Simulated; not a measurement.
All-electron atom: Lr34+ in [Xe] 4f14 5d1. All-electron calculation, scalar-relativistic Kohn-Sham, PBE, spin-unpolarised, spherical densities, point nucleus. Program: a radial shooting solver on a logarithmic mesh with Libxc functionals.

Unscreened Slater integrals over Kohn-Sham orbitals (cm^-1).

integral,value
"F0(5d,5d)",328450
"F2(5d,5d)",173540
"F4(5d,5d)",120470
"F0(5d,5p)",339520
"F2(5d,5p)",179400
"G1(5d,5p)",226560
"G3(5d,5p)",144780
"F0(5d,5s)",353300
"G2(5d,5s)",162850
"F0(5d,4f)",408070
"F2(5d,4f)",126730
"F4(5d,4f)",64996
"G1(5d,4f)",35872
"G3(5d,4f)",39137
"G5(5d,4f)",33404
"F0(5p,5p)",352460
"F2(5p,5p)",189290
"F0(5p,5s)",368640
"G1(5p,5s)",239640
"F0(5p,4f)",430280
"F2(5p,4f)",142500
"G2(5p,4f)",42043
"G4(5p,4f)",40022
"F0(5s,5s)",388780
"F0(5s,4f)",465010
"G3(5s,4f)",54250
"F0(4f,4f)",703790
"F2(4f,4f)",370190
"F4(4f,4f)",240880
"F6(4f,4f)",176000

Derived for the open shells (J is the average intra-shell exchange parameter used in DFT+U). 5d: Racah B = F2/49 - 5 F4/441 = 2176 cm^-1, C = 35 F4/441 = 9561 cm^-1, C/B = 4.39, F4/F2 = 0.694, J = (F2 + F4)/14 = 21000 cm^-1.

Time and hardware: the run behind this needed 0.15 s of wall time on one thread (processor not recorded).
